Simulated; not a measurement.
Basis sets compared for RhCl tetraazaporphyrin (C₁₆H₈ClN₈Rh). Total charge 0; singlet. Geometry PBE-D4/def2-SVP. The program on 2 threads of AMD EPYC 7R13 on a shared host and a share (18 GiB) of an NVIDIA H100 80GB HBM3; times are rough, and most runs start from earlier orbitals.

| atom | x (Å) | y (Å) | z (Å) |
| --- | --- | --- | --- |
| C1 | -4.133 | -0.574 | -0.706 |
| C2 | -3.878 | 0.384 | -1.650 |
| C3 | -2.466 | 0.738 | -1.540 |
| N4 | -1.853 | 1.631 | -2.314 |
| C5 | -0.567 | 1.956 | -2.202 |
| C6 | 0.109 | 2.943 | -3.039 |
| C7 | 1.417 | 2.992 | -2.637 |
| C8 | 1.572 | 2.035 | -1.544 |
| N9 | 2.717 | 1.800 | -0.909 |
| C10 | 2.849 | 0.934 | 0.092 |
| C11 | 4.100 | 0.678 | 0.801 |
| C12 | 3.845 | -0.281 | 1.745 |
| C13 | 2.433 | -0.634 | 1.636 |
| N14 | 1.827 | -1.550 | 2.388 |
| C15 | 0.536 | -1.860 | 2.291 |
| C16 | -0.136 | -2.858 | 3.118 |
| C17 | -1.445 | -2.905 | 2.717 |
| C18 | -1.603 | -1.939 | 1.634 |
| N19 | -2.744 | -1.718 | 0.985 |
| C20 | -2.883 | -0.830 | 0.003 |
| N21 | -1.909 | 0.000 | -0.515 |
| N22 | -0.390 | -1.314 | 1.425 |
| N23 | 1.864 | 0.139 | 0.644 |
| N24 | 0.346 | 1.450 | -1.299 |
| H25 | -5.074 | -1.086 | -0.472 |
| H26 | -4.560 | 0.845 | -2.373 |
| H27 | -0.397 | 3.514 | -3.825 |
| H28 | 2.237 | 3.612 | -3.016 |
| H29 | 5.038 | 1.197 | 0.575 |
| H30 | 4.525 | -0.734 | 2.476 |
| H31 | 0.370 | -3.426 | 3.906 |
| H32 | -2.266 | -3.523 | 3.098 |
| Rh33 | -0.001 | 0.004 | 0.004 |
| Cl34 | 0.521 | -1.619 | -1.500 |

In the def2 sets Rh takes a core potential; there is no spin–orbit coupling. Single mean-field runs in def2-SVP, def2-TZVP are fitted with def2-universal-jkfit. The restricted singlet is unstable towards broken spin symmetry in Hartree–Fock (as tested in another run); at PBE-D4/def2-TZVP, PBE0-D4/def2-SVP, PBE0-D4/def2-TZVP this wasn't settled.

Binding counts from free atoms (C triplet, N quartet, H doublet, Rh quartet, Cl doublet) in the same basis, without a counterpoise term.

| level | functions | energy (Eh) | HOMO (eV) | LUMO (eV) | binding per atom (eV) | wall time |
| --- | --- | --- | --- | --- | --- | --- |
| PBE-D4/def2-SVP | 425 | -1621.2234 | -5.68 | -4.34 | 5.77 | 11 s |
| PBE0-D4/def2-SVP | 425 | -1621.2085 | -6.42 | -3.40 | 5.53 | 11 s |

(1) Estimate the rows for PBE-D4/def2-TZVP (with forces), PBE0-D4/def2-TZVP (with forces).

Results:

(1) 
| level | functions | energy (Eh) | HOMO (eV) | LUMO (eV) | binding per atom (eV) | wall time |
| --- | --- | --- | --- | --- | --- | --- |
| PBE-D4/def2-TZVP (with forces) | 869 | -1622.5227 | -5.73 | -4.41 | 5.66 | 18 s |
| PBE0-D4/def2-TZVP (with forces) | 869 | -1622.5030 | -6.37 | -3.41 | 5.43 | 20 s |
